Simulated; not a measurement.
Single points on AlMe2(k2-BH4) (C₂H₁₀AlB).

```yaml
crystal:
  periodic: [false, false, false]
  atoms:
    - {symbol: Al, position_ang: [0.124649, -0.104052, 0.088185]}
    - {symbol: B, position_ang: [-1.359857, 1.132293, -0.963746]}
    - {symbol: C, position_ang: [-0.292671, -0.581072, 1.933182]}
    - {symbol: C, position_ang: [1.715137, -0.603536, -0.925030]}
    - {symbol: H, position_ang: [-0.350756, -1.676794, 2.057875]}
    - {symbol: H, position_ang: [-1.251596, -0.154804, 2.269293]}
    - {symbol: H, position_ang: [0.492817, -0.228276, 2.624486]}
    - {symbol: H, position_ang: [1.692505, -0.217840, -1.957095]}
    - {symbol: H, position_ang: [1.826882, -1.700929, -0.978370]}
    - {symbol: H, position_ang: [2.631205, -0.218305, -0.443087]}
    - {symbol: H, position_ang: [-2.367246, 1.479443, -0.395701]}
    - {symbol: H, position_ang: [-1.167844, 1.463822, -2.108832]}
    - {symbol: H, position_ang: [-1.327093, -0.151526, -0.929195]}
    - {symbol: H, position_ang: [-0.366112, 1.561577, -0.271965]}
basis:
  gaussian: {orbitals: def2-TZVP, initial_orbitals: start.molden}
hamiltonian: {xc: pbe, dispersion: d4}
scf: {omitted_lower_state_checks: [starts]}
output: {forces: true, orbitals: {seedname: orbitals}}
```

The file start.molden holds the orbitals of an earlier run on this structure, at another level or in another basis.

```sh
$ dft run in.yaml --threads 2 --pin off --events-out ev --progress --plain --max-ram 4352MiB
```

Output, abridged:

```
Functional definition: PBE
1228 factors; their error is unknown
mean field evaluation 1: about -9503.7086 eV, gradient 8.9e0 eV
mean field evaluation 2: about -9503.7922 eV, gradient 9.0e-2 eV
mean field evaluation 4: about -9503.7719 eV, gradient 2.1e-4 eV
mean field -9503.77185116 eV, -349.2571736423 hartree, gradient 2.0e-5 eV, S^2 0.000000; 0 other end points of the search recorded, 0 dependent functions left out
reference -9503.77190237 eV, -349.2571755242 hartree; 20, 20 occupied and 170, 170 virtual orbitals, 1228 factors
Total energy: -9503.99887951 eV, -349.2655167801 hartree
Atom 0 at     0.124649    -0.104052     0.088185 Å, force     0.013967    -0.011839     0.010008 eV/Å
Atom 1 at    -1.359857     1.132293    -0.963746 Å, force     0.068818    -0.057925     0.048849 eV/Å
Atom 2 at    -0.292671    -0.581072     1.933182 Å, force    -0.033472    -0.033536     0.134969 eV/Å
Atom 3 at     1.715137    -0.603536    -0.925030 Å, force     0.118406    -0.035902    -0.077431 eV/Å
Atom 4 at    -0.350756    -1.676794     2.057875 Å, force     0.006437     0.078196    -0.012601 eV/Å
Atom 5 at    -1.251596    -0.154804     2.269293 Å, force     0.069392    -0.027222    -0.033497 eV/Å
Atom 6 at     0.492817    -0.228276     2.624486 Å, force    -0.054033    -0.024594    -0.052945 eV/Å
Atom 7 at     1.692505    -0.217840    -1.957095 Å, force    -0.006423    -0.025356     0.080768 eV/Å
Atom 8 at     1.826882    -1.700929    -0.978370 Å, force    -0.011274     0.082440     0.006832 eV/Å
Atom 9 at     2.631205    -0.218305    -0.443087 Å, force    -0.071004    -0.028782    -0.033319 eV/Å
Atom 10 at    -2.367246     1.479443    -0.395701 Å, force     0.092686    -0.034762    -0.044771 eV/Å
Atom 11 at    -1.167844     1.463822    -2.108832 Å, force    -0.010521    -0.033406     0.102799 eV/Å
Atom 12 at    -1.327093    -0.151526    -0.929195 Å, force    -0.096938     0.066631    -0.068622 eV/Å
Atom 13 at    -0.366112     1.561577    -0.271965 Å, force    -0.086039     0.086057    -0.061038 eV/Å
Dipole moment:     0.280191    -0.233330     0.198472 e Å
Checks for a lower state left out: starts
```

It took 3.3 s on 2 threads of Arm Neoverse V1 on a shared host.

First input, but with `hamiltonian: {xc: {name: B97M-V}}`, `output: {orbitals: {seedname: orbitals}}` (abridged; 12 s):

```
Functional definition: B97M-V
mean field -9511.08053124 eV, -349.5257626812 hartree, gradient 1.3e-5 eV, S^2 0.000000
Total energy: -9511.08060730 eV, -349.5257654762 hartree
Checks for a lower state left out: starts
```

First input, but with `hamiltonian: {xc: r2scan, dispersion: d4}`, `output: {orbitals: {seedname: orbitals}}` (abridged; 5.5 s):

```
Functional definition: r2SCAN
mean field -9509.59143698 eV, -349.4710394763 hartree, gradient 2.7e-5 eV, S^2 0.000000
Total energy: -9509.65101234 eV, -349.4732288306 hartree
Checks for a lower state left out: starts
```

Geometry: B3LYP-D4/def2-SVP.
